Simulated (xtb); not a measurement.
xtb input (GFN2-xTB):

```bash
xtb mol.xyz --gfn 2 --sp --chrg -1 --uhf 1
```
mol.xyz:
```
3

Si     0.11136034    -0.08220749     1.48821560
I      1.08590198     1.75680104    -0.18246921
I     -1.11531792    -1.73508585    -0.21064434
```

Output:

```
           -------------------------------------------------
          |                Calculation Setup                |
           -------------------------------------------------

           -------------------------------------------------
          |                 G F N 2 - x T B                 |
           -------------------------------------------------

        Reference                      10.1021/acs.jctc.8b01176
      * Hamiltonian:
        H0-scaling (s, p, d)           1.850000    2.230000    2.230000
        zeta-weighting                 0.500000
      * Dispersion:
        s8                             2.700000
        a1                             0.520000
        a2                             5.000000
        s9                             5.000000
      * Repulsion:
        kExp                           1.500000    1.000000
        rExp                           1.000000
      * Coulomb:
        alpha                          2.000000
        third order                    shell-resolved
        anisotropic                    true
        a3                             3.000000
        a5                             4.000000
        cn-shift                       1.200000
        cn-exp                         4.000000
        max-rad                        5.000000

          ...................................................
          :                      SETUP                      :
          :.................................................:
          :  # basis functions                  30          :
          :  # atomic orbitals                  27          :
          :  # shells                            9          :
          :  # electrons                        19          :
          :  max. iterations                   250          :
          :  Hamiltonian                  GFN2-xTB          :
          :  restarted?                      false          :
          :  GBSA solvation                  false          :
          :  PC potential                    false          :
          :  electronic temp.          300.0000000     K    :
          :  accuracy                    1.0000000          :
          :  -> integral cutoff          0.2500000E+02      :
          :  -> integral neglect         0.1000000E-07      :
          :  -> SCF convergence          0.1000000E-05 Eh   :
          :  -> wf. convergence          0.1000000E-03 e    :
          :  Broyden damping             0.4000000          :
          :  net charge                         -1          :
          :  unpaired electrons                  1          :
          ...................................................

 iter      E             dE          RMSdq      gap      omega  full diag
   1     -9.5545397 -0.955454E+01  0.695E+00    1.52       0.0  T
   2     -9.5827259 -0.281861E-01  0.100E+01    1.44       1.0  T
   3     -9.5883031 -0.557717E-02  0.868E+00    1.48       1.0  T
   4     -9.5923894 -0.408635E-02  0.252E+00    1.84       1.0  T
   5     -9.5969107 -0.452131E-02  0.742E-01    1.79       1.0  T
   6     -9.5970085 -0.978018E-04  0.478E-01    1.80       1.0  T
   7     -9.5970804 -0.718534E-04  0.354E-01    1.82       1.0  T
   8     -9.5971596 -0.791975E-04  0.189E-02    1.82       3.1  T
   9     -9.5971596  0.944664E-08  0.203E-02    1.82       2.8  T
  10     -9.5971597 -0.993904E-07  0.189E-03    1.82      30.5  T
  11     -9.5971597  0.597668E-09  0.142E-03    1.82      40.7  T
  12     -9.5971597 -0.451504E-09  0.742E-04    1.82      77.8  T
  13     -9.5971597 -0.421375E-09  0.232E-04    1.82     248.5  T

   *** convergence criteria satisfied after 13 iterations ***

         #    Occupation            Energy/Eh            Energy/eV
      -------------------------------------------------------------
         1        2.0000           -0.5120857             -13.9346
       ...           ...                  ...                  ...
         4        2.0000           -0.2185559              -5.9472
         5        2.0000           -0.2080595              -5.6616
         6        2.0000           -0.2064421              -5.6176
         7        2.0000           -0.2025197              -5.5108
         8        2.0000           -0.1984521              -5.4002
         9        2.0000           -0.1713200              -4.6619
        10        1.0000           -0.0835282              -2.2729 (HOMO)
        11                         -0.0168155              -0.4576 (LUMO)
        12                         -0.0142311              -0.3872
        13                          0.1290364               3.5113
        14                          0.1444114               3.9296
        15                          0.1526550               4.1540
       ...                                ...                  ...
        27                          0.8076233              21.9765
      -------------------------------------------------------------
                  HL-Gap            0.0667127 Eh            1.8153 eV
             Fermi-level           -0.0887980 Eh           -2.4163 eV

 SCC (total)                   0 d,  0 h,  0 min,  0.003 sec
 SCC setup                      ...        0 min,  0.000 sec (  1.981%)
 Dispersion                     ...        0 min,  0.000 sec (  0.577%)
 classical contributions        ...        0 min,  0.000 sec (  0.308%)
 integral evaluation            ...        0 min,  0.001 sec ( 19.680%)
 iterations                     ...        0 min,  0.002 sec ( 52.754%)
 molecular gradient             ...        0 min,  0.001 sec ( 22.985%)
 printout                       ...        0 min,  0.000 sec (  1.488%)

         :::::::::::::::::::::::::::::::::::::::::::::::::::::
         ::                     SUMMARY                     ::
         :::::::::::::::::::::::::::::::::::::::::::::::::::::
         :: total energy              -9.593232012066 Eh    ::
         :: gradient norm              0.012182785118 Eh/a0 ::
         :: HOMO-LUMO gap              1.815344948073 eV    ::
         ::.................................................::
         :: SCC energy                -9.597159568993 Eh    ::
         :: -> isotropic ES            0.139005230931 Eh    ::
         :: -> anisotropic ES         -0.005668740831 Eh    ::
         :: -> anisotropic XC         -0.004700572852 Eh    ::
         :: -> dispersion             -0.003508985682 Eh    ::
         :: repulsion energy           0.003927556927 Eh    ::
         :: add. restraining           0.000000000000 Eh    ::
         :: total charge              -1.000000000000 e     ::
         :::::::::::::::::::::::::::::::::::::::::::::::::::::

           -------------------------------------------------
          |                Property Printout                |
           -------------------------------------------------

    * Orbital Energies and Occupations

         #    Occupation            Energy/Eh            Energy/eV
      -------------------------------------------------------------
         1        2.0000           -0.5120857             -13.9346
         2        2.0000           -0.5073105             -13.8046
         3        2.0000           -0.3896381             -10.6026
         4        2.0000           -0.2185559              -5.9472
         5        2.0000           -0.2080595              -5.6616
         6        2.0000           -0.2064421              -5.6176
         7        2.0000           -0.2025197              -5.5108
         8        2.0000           -0.1984521              -5.4002
         9        2.0000           -0.1713200              -4.6619
        10        1.0000           -0.0835282              -2.2729 (HOMO)
        11                         -0.0168155              -0.4576 (LUMO)
Note: The following floating-point exceptions are signalling: IEEE_DENORMAL
normal termination of xtb
        12                         -0.0142311              -0.3872
        13                          0.1290364               3.5113
        14                          0.1444114               3.9296
        15                          0.1526550               4.1540
        16                          0.1885513               5.1307
        17                          0.2340094               6.3677
        18                          0.2795214               7.6062
        19                          0.2803940               7.6299
        20                          0.2829647               7.6999
        21                          0.2837026               7.7199
       ...                                ...                  ...
        27                          0.8076233              21.9765
      -------------------------------------------------------------
                  HL-Gap            0.0667127 Eh            1.8153 eV
             Fermi-level           -0.0887980 Eh           -2.4163 eV

     #   Z          covCN         q      C6AA      α(0)
     1  14 Si       1.653     0.223   193.895    29.611
     2  53 I        0.859    -0.611   419.956    35.377
     3  53 I        0.859    -0.611   419.956    35.377

 Mol. C6AA /au·bohr⁶  :       2989.336403
 Mol. C8AA /au·bohr⁸  :     258584.459645
 Mol. α(0) /au        :        100.364521

Wiberg/Mayer (AO) data.
largest (>0.10) Wiberg bond orders for each atom

 ---------------------------------------------------------------------------
     #   Z sym  total        # sym  WBO       # sym  WBO       # sym  WBO
 ---------------------------------------------------------------------------
     1  14 Si   1.649 --     2 I    0.824     3 I    0.824
     2  53 I    0.831 --     1 Si   0.824
     3  53 I    0.831 --     1 Si   0.824
 ---------------------------------------------------------------------------

Topologies differ in total number of bonds
Writing topology from bond orders to xtbtopo.mol

molecular dipole:
                 x           y           z       tot (Debye)
 q only:        0.081      -0.060       1.080
   full:        0.058      -0.043       0.775       1.979
molecular quadrupole (traceless):
                xx          xy          yy          xz          yz          zz
 q only:        0.577     -12.594     -11.460       0.077      -0.293      10.883
  q+dip:        2.840     -16.844     -13.267      -0.365      -0.047      10.427
   full:        2.364     -15.368     -12.331      -0.281      -0.081       9.967

           -------------------------------------------------
          | TOTAL ENERGY               -9.593232012066 Eh   |
          | GRADIENT NORM               0.012182785118 Eh/α |
          | HOMO-LUMO GAP               1.815344948073 eV   |
           -------------------------------------------------

------------------------------------------------------------------------
------------------------------------------------------------------------
 total:
 SCF:
```
